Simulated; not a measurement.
Results of a calculation; reference values are marked as such.
The mendelevium ion Md19+, configuration [Hg] 5f2 (the NIST ground configuration). Code: a radial shooting solver on a logarithmic mesh with Libxc functionals. Model: scalar-relativistic Kohn-Sham, PBE, spin-polarised, spherical densities, finite nucleus; open shells are filled with parallel spins first (spin-orbit coupling, left out, can overturn this in heavy ions); Fermi nuclear charge, rms radius 5.89 fm (estimated from 0.836 A^(1/3) + 0.57 fm).

Normalised radial functions P(r) = r R(r), r in bohr:

r,6s up,5f down
0.0006575,0.0948,0.0000
0.0008699,0.1117,0.0000
0.001151,0.1301,0.0000
0.001535,0.1500,0.0000
0.002031,0.1690,0.0000
0.002688,0.1852,0.0000
0.003556,0.1953,0.0000
0.004705,0.1942,0.0000
0.006225,0.1754,0.0001
0.008237,0.1318,0.0002
0.01099,0.0552,0.0005
0.01454,-0.0489,0.0013
0.01923,-0.1672,0.0034
0.02545,-0.2632,0.0086
0.03367,-0.2803,0.0212
0.04455,-0.1636,0.0494
0.05895,0.0842,0.1077
0.07862,0.3450,0.2188
0.104,0.3683,0.3879
0.1376,0.0247,0.5915
0.1821,-0.4449,0.7344
0.241,-0.4788,0.6595
0.3188,0.1432,0.2466
0.4218,0.7480,-0.4330
0.5626,0.4065,-1.0800
0.7444,-0.6588,-1.2843
0.985,-1.2563,-0.9887
1.303,-0.9016,-0.4889
1.724,-0.3077,-0.1404
2.282,-0.0452,-0.0196
3.019,-0.0023,-0.0011

6s up: eigenvalue -408.91 eV, 5 radial nodes at r = 0.0128, 0.0542, 0.140, 0.303, 0.630 bohr, <r> = 1.02 bohr, 90 % of the charge inside 1.40 bohr. 5f down (empty): eigenvalue -380.66 eV, 1 radial node at r = 0.356 bohr, <r> = 0.782 bohr, 90 % of the charge inside 1.14 bohr.

The run behind this took 0.31 s of wall time on one thread (processor not recorded).
